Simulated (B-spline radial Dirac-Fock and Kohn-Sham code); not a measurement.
**Form factor and incoherent scattering function of Mn⁴⁺**

System: manganese as Mn⁴⁺ in the configuration [Ar] 3d3, inside a Watson sphere of charge -4 and radius 1.6 Å (a model of the Madelung potential; inside it an electron's potential energy is raised by 36.0 eV).

Input file task.json (cfg lists n, l and occupation; rrms is the nuclear radius in fm):

```json
{"items": [{
  "Z": 25,
  "q": 4,
  "cfg": [[1, 0, 2], [2, 0, 2], [2, 1, 6], [3, 0, 2], [3, 1, 6], [3, 2, 3]],
  "A": 55,
  "rrms": 3.7057,
  "watson": [-4, 1.6],
  "do": ["scatter"],
  "s": [0.0, 0.1, 0.12, 0.14, 0.17, 0.21, 0.25, 0.3, 0.36, 0.44, 0.53, 0.64, 0.78, 0.94, 1.13, 1.37, 1.65, 2.0, 2.41, 2.91, 3.52, 4.25, 5.14],
  "pz": [0, 0.1, 0.2, 0.3, 0.4, 0.5, 0.6, 0.8, 1.0, 1.2, 1.4, 1.6, 1.8, 2.0, 2.5, 3.0, 4.0, 5.0, 7.0, 10.0, 15.0, 20.0, 30.0, 40.0, 60.0, 100.0],
  "hv_scatter": [1000, 2000, 8047.8, 10000, 17479.3, 20000, 50000, 500000]
}]}
```

Run with: `python xray_run.py task.json out`

Model: Dirac-Fock orbitals of the configuration average with a finite nucleus. Program: a radial finite-basis atomic code. f₀ is the Fourier transform of the spherical electron density, S the Waller-Hartree incoherent function, and s = sin θ/λ. The electron scattering factor follows from the Mott-Bethe formula f_e = 0.023934 Å⁻¹·(Z − f₀)/s².

```csv
s (Å⁻¹),f₀,S,f_e (Å)
0,21.000,0.000,–
0.1,20.221,0.815,11.439
0.12,19.895,1.146,8.485
0.14,19.522,1.517,6.689
0.17,18.889,2.133,5.061
0.21,17.934,3.025,3.835
0.25,16.899,3.951,3.102
0.3,15.561,5.098,2.510
0.36,13.987,6.397,2.034
0.44,12.089,7.948,1.596
0.53,10.345,9.435,1.249
0.64,8.789,10.918,0.947
0.78,7.519,12.366,0.688
0.94,6.626,13.592,0.498
1.13,5.857,14.713,0.359
1.37,4.975,15.858,0.255
1.65,3.994,16.925,0.185
2,2.977,17.904,0.132
2.41,2.171,18.659,0.094
2.91,1.629,19.235,0.066
3.52,1.312,19.690,0.046
4.25,1.111,20.075,0.032
5.14,0.928,20.406,0.022
```

f₀ starts at the number of electrons, 21, and has fallen to half at s ≈ 0.52 Å⁻¹. The sum of ⟨r²⟩ over the electrons is 10.95 bohr². For an ion f_e diverges as s goes to zero, because of the net charge.

Values without a named source are computed, but for edge energies of neutral atoms, which are taken from tables.
